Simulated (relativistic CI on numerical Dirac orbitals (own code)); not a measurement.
# Judd-Ofelt analysis for Md⁴⁺

Calculated at this level of theory: Dirac-Coulomb-Breit CI, KLI orbitals optimised for each configuration, model QED (radiative potential, 1s self-energy scaled to tabulated hydrogen-like ionisation energies), unscaled Slater integrals (own radial code, finite nucleus).

Configuration 5f11 alone, in intermediate coupling. Take Ω₂ = 7.69, Ω₄ = 3.53, Ω₆ = 5.23 (10⁻²⁰ cm²) and refractive index n = 2.09 as given. A_ED = 64π⁴e²ν³ n(n² + 2)²/[27h(2J + 1)] Σ Ω_λ |U^λ|², in Gaussian units with ν in cm⁻¹, and A_MD is n³ times the free-ion magnetic-dipole rate; a dash marks a rate that is forbidden or under 2 % of the level's free-ion decay.

Emitting level 2P°_3/2 at 18712 cm⁻¹ (radiative decay alone: multiphonon quenching in a host is left out, and the level can lie too high or too low):

```
      To  ν (cm⁻¹)  U² squared  U⁴ squared  U⁶ squared  Free-ion A(M1) (s⁻¹)
4I°_15/2     18712      0.0000      0.0000      0.0900                     -
 2G°_9/2      6703      0.0000      0.2035      0.1569                     -
2H°_11/2      4674      0.0000      0.0905      0.0017                     -
4I°_13/2      4153      0.0000      0.0000      0.2415                     -
```

Give the rates, branching ratios and the radiative lifetime.

The rates are:

| To | λ (nm) | A_ED (s⁻¹) | A_MD (s⁻¹) | β (%) |
| --- | --- | --- | --- | --- |
| 4I°_15/2 | 534 | 5250 | 0 | 84.0 |
| 2G°_9/2 | 1492 | 789 | 0 | 12.6 |
| 2H°_11/2 | 2140 | 57 | 0 | 0.9 |
| 4I°_13/2 | 2408 | 154 | 0 | 2.5 |

τ_rad = 1.60e-04 s. Computed level positions enter as ν³, so measured ones would change the rates. For the strongest line (534 nm) and an assumed effective width Δλ = 8.6 nm (300 cm⁻¹), the Füchtbauer-Ladenburg formula σ = λ⁴A/(8πcn²Δλ) gives a peak emission cross-section of 1.5 × 10⁻²⁰ cm².

The run behind this took 0.28 s of wall time on one thread (processor not recorded).
